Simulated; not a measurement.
ZnMe(CN) (C2H3NZn). Total charge 0; singlet. Geometry B3LYP-D4/def2-SVP; atoms count from 1.

```xyz
7

Zn    0.242   -0.225    0.448
C    -0.599    0.557   -1.109
H    -0.385    1.636   -1.169
H    -1.692    0.426   -1.070
H    -0.230    0.082   -2.032
C     1.079   -1.003    1.998
N     1.585   -1.473    2.934
```

Question: Estimate the Mulliken populations from the PBE0/def2-TZVP orbitals of the program.

Answer: 
```tsv
atom	charge (e)	d electrons
Zn1	0.46	9.99
C2	-0.56	–
H3	0.15	–
H4	0.15	–
H5	0.15	–
C6	-0.30	–
N7	-0.03	–
```
Mulliken values depend strongly on the basis.

Question: And the Mayer bond orders between heavy atoms (over 0.3)?

Answer: Zn1–C2 0.98 (1.93 Å); Zn1–C6 0.80 (1.93 Å); C6–N7 2.88 (1.16 Å).
